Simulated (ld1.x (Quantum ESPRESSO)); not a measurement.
**Pseudopotential generation for O: PAW, PBEsol, scalar-relativistic.**

| Item | Value |
| --- | --- |
| Element | O |
| Generator | ld1.x (Quantum ESPRESSO) 7.5 |
| Type | PAW |
| Functional | PBEsol |
| Relativity | scalar-relativistic |
| Frozen core | [He] |
| Valence charge | 6 |
| Reference configuration | 2s2 2p4 |
| Partial waves | 2s (bound): rcut 0.65, rcutus 0.80 bohr; 2s channel at -0.15 Ry: rcut 0.65, rcutus 0.80 bohr; 2p (bound): rcut 1.55, rcutus 2.00 bohr; 2p channel at 1 Ry: rcut 1.55, rcutus 2.00 bohr; 3d channel at 0.1 Ry: rcut 1.40, rcutus 1.90 bohr |
| Local potential | all-electron potential smoothed inside 1.40 bohr (lloc = -1) |
| Core correction | a·sin(br)/r model core, default radius (core density twice the valence density) |
| Augmentation charge | BESSEL, radius 0.60 bohr |

All-electron outer shells of the reference configuration (PBEsol, scalar-relativistic, ld1.x):

```tsv
shell	level (eV)	outermost node (bohr)	outermost maximum (bohr)
1s	-512.77	–	0.13
2s	-23.81	0.28	0.87
2p	-8.97	–	0.82
```

Question: Estimate the cutoffs (Ry, on a coarse ladder) from which the occupation-weighted sum of valence levels, in a spherical-Bessel basis at the reference potential, stays within 10 and 1 mRy of its value at 400 Ry.

Answer: 45 Ry and 70 Ry.

Question: What does a ghost test show?

Answer: No extra level below or beside the all-electron valence levels (s, p, d, f tested).

Question: Is the overlap operator S = 1 + Σ q|β⟩⟨β| positive definite (Bessel basis up to 400 Ry)?

Answer: Yes: its lowest eigenvalue is 0.22 (p channel).

Question: Which valence shell sets the plane-wave cutoff?

Answer: 2s: its level needs 60 Ry to come within 1 mRy, against 18 Ry for 2p.

Its largest configuration-test error is +180 meV (2s2 2p2). Test run stopped at test 3 of 7 (negative rho).

Cost: the calculation behind this took 1.1 s (wall time) on one thread (processor not recorded).
